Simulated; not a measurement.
`C[SiH](S)Cl` + `N[SiH3]` → `C[SiH](S)N[SiH3]` + HCl  (ligand exchange at the Si–Cl bond)

Gas-phase electronic energies from the program, PBE0-D4/def2-TZVP geometries. CCSD(T)/CBS adds triple-zeta CCSD(T) − MP2 to the extrapolated MP2 energy (def2 sets, frozen cores). This one scheme is used for every species. Each species was taken in one conformer, which may not be the lowest.

`C[SiH](S)Cl`:

Z-matrix (Å, degrees):
```
C
Si 1 1.855
H 1 1.092 2 110.1
H 1 1.092 2 110.6 3 -120.1
H 1 1.092 2 110.2 3 120.3
S 2 2.127 1 112.6 3 58.6
Cl 2 2.062 1 107.8 3 -178.0
H 2 1.480 1 113.1 3 -59.4
H 6 1.344 2 94.4 1 51.7
```

`N[SiH3]`:

```xyz
7

N     0.960   -0.428    0.183
Si   -0.553    0.355   -0.060
H     1.573   -0.581   -0.602
H     1.027   -1.190    0.839
H    -0.306    1.589   -0.848
H    -1.590   -0.437   -0.787
H    -1.111    0.693    1.275
```

`C[SiH](S)N[SiH3]`:

Cartesian coordinates in Å:
```
C -1.591 -0.163 -0.638
Si 0.190 -0.329 -1.148
S 0.786 1.175 -2.555
N 1.155 -0.284 0.278
Si 0.661 -0.123 1.926
H -2.232 -0.203 -1.521
H -1.774 0.789 -0.132
H -1.886 -0.972 0.035
H 0.413 -1.571 -1.934
H 0.547 2.203 -1.722
H 2.154 -0.291 0.131
H -0.290 -1.198 2.318
H -0.014 1.177 2.193
H 1.880 -0.212 2.770
```

HCl:

```xyz
2

Cl    0.139    0.621    0.066
H    -0.139   -0.621   -0.066
```

```json
{"species": "`C[SiH](S)Cl`", "CCSD/CBS(def2) energy (Eh)": "-1187.76031"}
{"species": "`N[SiH3]`", "CCSD/CBS(def2) energy (Eh)": "-346.79199"}
{"species": "`C[SiH](S)N[SiH3]`", "CCSD/CBS(def2) energy (Eh)": "-1074.16643"}
{"species": "HCl", "CCSD/CBS(def2) energy (Eh)": "-460.37334"}
```

Q: Work out ΔE.

A: ΔE = (-1074.16643) + (-460.37334) − (-1187.76031) − (-346.79199) = 0.01253 Eh = +32.9 kJ/mol. CCSD(T)/CBS gives +32.0 kJ/mol.

Largest T1 diagnostic among the species: 0.011.

In def2-TZVPP, CCSD(T) changes the Hartree–Fock value by −11.9 kJ/mol (the triples alone add −0.8 kJ/mol) and MP2 changes it by −8.5 kJ/mol. The D4 term adds −9.8 kJ/mol with B3LYP and −5.9 kJ/mol with PBE0; it sums over pairs of atoms, weighted by their polarisabilities, and B3LYP, whose exchange is more repulsive, gets the larger term.

B3LYP here is the variant with VWN-RPA as its local correlation; programs differ in this.

Wall times of runs on species here (2 to 14 atoms): PBE0-D4/def2-TZVPP single point (4 runs), 0.2 to 4.5 s each on 2 to 4 threads, plus one NVIDIA H100 GPU for one of the runs; CCSD(T)/def2-TZVPP single point (4 runs), 0.25 to 49 s each on 2 to 4 threads, plus one NVIDIA H100 GPU for one of the runs; PBE0-D4/def2-TZVP vibrational analysis (3 runs), 1.5 s to 2.1 min each on 2 to 4 threads; PBE0-D4/def2-TZVP relaxation (4 runs), 0.65 to 82 s each on 2 to 4 threads, plus one NVIDIA H100 GPU for one of the runs. They ran on AMD EPYC 7R13 or Arm Neoverse V2 (where recorded). Some hosts and some GPUs were shared with other jobs. The program was a development build.
